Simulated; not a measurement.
Calculated with an electronic-structure code (gas phase, PBE0-D4/def2-TZVP geometries, no zero-point term in ΔE). CCSD(T)/CBS adds triple-zeta CCSD(T) − MP2 to the extrapolated MP2 energy (def2 sets, frozen cores). DFT in def2-TZVPP. B3LYP here is the variant with VWN-RPA as its local correlation; programs differ in this. One conformer a species, not always the lowest.

Reaction (ligand exchange at the Si–C bond): `[SiH3]OC([SiH3])S` + `C[SiH](O)O` → `C[SiH](O)O[SiH3]` + `[SiH3]OCS`

(1) Is it downhill or uphill in electronic energy at CCSD(T)/CBS, and by how much? (An estimate is asked.)

(2) What do these levels give: PBE-D4, r2SCAN-D4, B3LYP-D4, ωB97M-V, r2SCAN, PBE0, B3LYP, HF/def2-TZVPP, MP2/def2-TZVPP, CCSD/def2-TZVPP, HF/CBS(def2), CCSD/CBS(def2)? (Estimate.)

Largest T1 diagnostic among the species: 0.012.

Results:

(1) The calculation gave: Downhill: ΔE = -108.9 kJ/mol.

(2) The calculation gave: PBE-D4 -91.1, r2SCAN-D4 -106.3, B3LYP-D4 -110.6, ωB97M-V -106.8, r2SCAN -106.9, PBE0 -103.6, B3LYP -117.6, HF/def2-TZVPP -144.7, MP2/def2-TZVPP -109.1, CCSD/def2-TZVPP -115.5, HF/CBS(def2) -148.0, CCSD/CBS(def2) -114.8 kJ/mol.

From PBE to PBE0 (25 % exact exchange), in def2-TZVPP and without D4, ΔE moves by −8.4 kJ/mol. The D4 term adds +7.0 kJ/mol with B3LYP and +3.4 kJ/mol with PBE0; it sums over pairs of atoms, weighted by their polarisabilities, and B3LYP, whose exchange is more repulsive, gets the larger term. In def2-TZVPP, CCSD(T) changes the Hartree–Fock value by +35.1 kJ/mol (the triples alone add +5.9 kJ/mol) and MP2 changes it by +35.6 kJ/mol.

Wall times of runs on species here (10 to 13 atoms): PBE-D4/def2-TZVPP single point (4 runs), 1.9 to 2.6 s each on 2 to 4 threads, plus one NVIDIA H100 GPU for one of the runs; PBE0-D4/def2-TZVP vibrational analysis (2 runs), 97 s to 1.9 min each on 2 threads. They ran on various AMD EPYC and Intel Xeon processors (where recorded). Some hosts and some GPUs were shared, and the program was a development build.
